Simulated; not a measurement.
Results of a calculation; reference values are marked as such.
All-electron atom: Ru II in [Ar] 3d10 4s2 4p5 4d7 5p1 (not the ground configuration).

Level of theory: Dirac Kohn-Sham, revPBE, spin-unpolarised, spherical densities, point nucleus; open shells are shared between the two j in proportion to 2j + 1 (a radial shooting solver on a logarithmic mesh with Libxc functionals).

Energy parts (hartree):
part                        energy
total                  -4529.64311
kinetic                 4713.71307
electron-nucleus      -10935.60595
Hartree                 1825.56465
exchange-correlation    -133.31489

Orbitals (lengths in bohr, moments of r in powers of bohr; r(90%) holds 90 % of the orbital's charge):
orbital,occ.,eigenvalue (hartree),r(90%),<1/r>
1s1/2,2,-806.4159,0.0599,45.88
2s1/2,2,-116.4047,0.225,10.50
2p1/2,2,-107.5927,0.202,10.47
2p3/2,4,-102.7808,0.209,9.921
3s1/2,2,-20.96703,0.594,3.626
3p1/2,2,-17.54883,0.597,3.527
3p3/2,4,-16.73215,0.612,3.394
3d3/2,4,-10.68673,0.608,3.217
3d5/2,6,-10.52760,0.613,3.182
4s1/2,2,-3.32183,1.47,1.358
4p1/2,1.66667,-2.29769,1.62,1.240
4p3/2,3.33333,-2.17065,1.66,1.200
4d3/2,2.8,-0.65259,2.39,0.8877
4d5/2,4.2,-0.63855,2.41,0.8775
5p1/2,0.333333,-0.28743,5.38,0.3529
5p3/2,0.666667,-0.27772,5.52,0.3425

The highest occupied level is 5p3/2 at -7.557 eV. Summed over all electrons, <r^2> = 47.64 bohr^2, which gives a Langevin (diamagnetic) susceptibility term of -37.7 x 10^-6 cm^3/mol. The density falls to 0.001 e/bohr^3 at r = 4.39 bohr.

Run time: the calculation behind this took 0.14 s (wall time) on one thread of Arm Neoverse V2. The host was shared, so the time is rough.
